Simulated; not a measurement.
Input (CCSD(T)/def2-SVPD):

Input:
```yaml
crystal:
  periodic: [false, false, false]
  atoms:
    - {symbol: Re, position_ang: [0.00000000, 0.00000000, 0.00000000]}
    - {symbol: F, position_ang: [-0.00000000, -0.00000000, -1.85693172]}
    - {symbol: F, position_ang: [0.00000000, 0.00000000, 1.85693172]}
basis:
  gaussian:
    orbitals: def2-SVPD
total_charge: -1
magnetization: {spin_polarized: true, initial_magnetization: 4}
correlation: {method: ccsd_t, electrons: outside_noble_gas}
```

Output:

```
Functional definition: HF
integrals: 0.11 GiB planned
760 factors; integrals over basis functions are off by at most 5.2e-4 eV
mean field: 0.21 GiB planned
mean field evaluation 1: about -7517.3395 eV, gradient 1.7e1 eV
mean field evaluation 2: about -7517.3495 eV, gradient 1.7e1 eV
mean field evaluation 4: about -7519.7789 eV, gradient 3.1e0 eV
mean field evaluation 8: about -7519.9859 eV, gradient 2.1e-1 eV
mean field evaluation 16: about -7517.9413 eV, gradient 6.4e-1 eV
mean field evaluation 32: about -7518.3606 eV, gradient 1.6e0 eV
mean field evaluation 64: about -7517.9025 eV, gradient 3.3e-1 eV
mean field evaluation 96: about -7516.5335 eV, gradient 1.9e0 eV
mean field evaluation 128: about -7517.2023 eV, gradient 1.3e-1 eV
mean field -7519.98697066 eV, -276.3544239416 hartree, gradient 4.0e-6 eV, S^2 6.140542; 8 other end points of the search recorded, 0 dependent functions left out
determinant -7519.98697066 eV, -276.3544239416 hartree, with singles and doubles -7534.96096543 eV, -276.9047080997 hartree
determinant -7518.39899195 eV, -276.2960668003 hartree, with singles and doubles -7533.28167834 eV, -276.8429954371 hartree
determinant -7517.90416130 eV, -276.2778821093 hartree, with singles and doubles -7532.23239432 eV, -276.8044349609 hartree
determinant -7517.20246450 eV, -276.2520952276 hartree, with singles and doubles -7532.02336774 eV, -276.7967533757 hartree
determinant -7516.73011531 eV, -276.2347367151 hartree, with singles and doubles -7531.46509714 eV, -276.7762373093 hartree
6 core orbitals not correlated
reference -7519.98697066 eV, -276.3544239416 hartree; 13, 9 occupied and 62, 66 virtual orbitals, 760 factors
second order -14.73626546 eV of doubles, -0.00000000 eV of singles
coupled cluster: 0.37 GiB planned
cycle   1  -14.97812851 eV  change   -4.1e-3 eV  update   2.8e-3
cycle   2  -14.97789882 eV  change    2.3e-4 eV  update   2.1e-3
cycle   3  -14.97898928 eV  change   -1.1e-3 eV  update   1.5e-3
cycle   4  -14.97968859 eV  change   -7.0e-4 eV  update   4.1e-4
cycle   5  -14.98031245 eV  change   -6.2e-4 eV  update   1.5e-4
cycle   6  -14.98039857 eV  change   -8.6e-5 eV  update   5.0e-5
cycle   7  -14.98042465 eV  change   -2.6e-5 eV  update   2.2e-5
coupled cluster: 0.37 GiB planned
perturbative correction -0.41932918 eV, -0.0154100630 hartree
Total energy: -7535.38672449 eV, -276.9203544565 hartree
```

This state (charge -1, quintet) is run at the relaxed geometry of the species with charge 0 and multiplicity 4.

The determinant is spin-contaminated: <S^2> is 6.14 against 6.00 for a pure state.
